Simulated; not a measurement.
Q: The mean radii <r> (bohr) of the occupied orbitals of an atom or ion are listed with their occupations. Method: scalar-relativistic Kohn-Sham, LDA (Slater exchange, Perdew-Wang correlation), spin-polarised, spherical densities, finite nucleus; Fermi nuclear charge, rms radius of each element as measured or else 0.836 A^(1/3) + 0.57 fm; computed with a radial shooting solver on a logarithmic mesh with Libxc functionals.

| orbital | occ. | <r> |
|---|---|---|
| 1s up | 1 | 0.01434 |
| 1s down | 1 | 0.01434 |
| 2s up | 1 | 0.06025 |
| 2s down | 1 | 0.06025 |
| 2p up | 3 | 0.05564 |
| 2p down | 3 | 0.05564 |
| 3s up | 1 | 0.1554 |
| 3s down | 1 | 0.1554 |
| 3p up | 3 | 0.1588 |
| 3p down | 3 | 0.1588 |
| 3d up | 5 | 0.1443 |
| 3d down | 5 | 0.1443 |
| 4s up | 1 | 0.3380 |
| 4s down | 1 | 0.3380 |
| 4p up | 3 | 0.3628 |
| 4p down | 3 | 0.3628 |
| 4d up | 5 | 0.3775 |
| 4d down | 5 | 0.3775 |
| 4f up | 7 | 0.3788 |
| 4f down | 7 | 0.3788 |
| 5s up | 1 | 0.7139 |
| 5s down | 1 | 0.7138 |
| 5p up | 3 | 0.8045 |
| 5p down | 3 | 0.8044 |
| 5d up | 5 | 0.9607 |
| 5d down | 5 | 0.9606 |
| 6s up | 1 | 1.591 |
| 6s down | 1 | 1.589 |
| 6p up | 3 | 1.946 |
| 6p down | 3 | 1.936 |
| 7s up | 1 | 3.664 |

Name the element and its charge. Open shells, if any, are filled with parallel spins first.

A: Z = 89, actinium, charge +2: Ac2+ in [Rn] 7s1. The 1s radius gives Z: for a bare nucleus <r> = (2 gamma + 1)/(2Z) with gamma = sqrt(1 - (Z/c)^2), 0.01416 bohr for Z = 89, and screening makes it slightly larger (0.01434 here). The occupations add up to 87, and the charge is Z minus that.

The calculation behind this needed 0.33 s on one thread (processor not recorded).
